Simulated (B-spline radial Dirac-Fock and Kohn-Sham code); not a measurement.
Sg⁷⁺: non-radiative channels of the 3d5/2 vacancy

System: seaborgium as Sg⁷⁺, configuration [Rn] 5f13 (tabulated as the ground configuration, which this calculation does not bear out).

The computed values come from an atomic code on a B-spline grid: independent-particle rates on relativistic LDA orbitals of the hole state (multipoles up to L = 3, Coulomb Auger matrix elements, transition energies from Dirac-Fock). Kinetic energies are configuration averages from the vacuum level; the two-hole energies are estimated from single-hole states.

| transition | kinetic energy (eV) | width (meV) | share (%) |
| --- | --- | --- | --- |
| M5-N1N5 | 1446.8 | 148 | 2.9 |
| M5-N2N5 | 1670.4 | 145 | 2.9 |
| M5-N3N5 | 2208.3 | 196 | 3.9 |
| M5-N4N5 | 2552.9 | 287 | 5.7 |
| M5-N5N5 | 2645.0 | 310 | 6.1 |
| M5-N4N7 | – | 178 | 3.5 |
| M5-N5N6 | – | 284 | 5.6 |
| M5-N5N7 | – | 460 | 9.1 |
| M5-N6N7 | – | 847 | 16.8 |
| M5-N7N7 | – | 573 | 11.4 |

A dash stands for an energy that rests on an unreliable hole state.

The listed channels hold 68 % of the non-radiative rate. Summed by principal shells, of 5.04 eV in all: MNN 74.9 %, MNO 22.5 %, MOO 1.7 %, MNP 0.8 %.
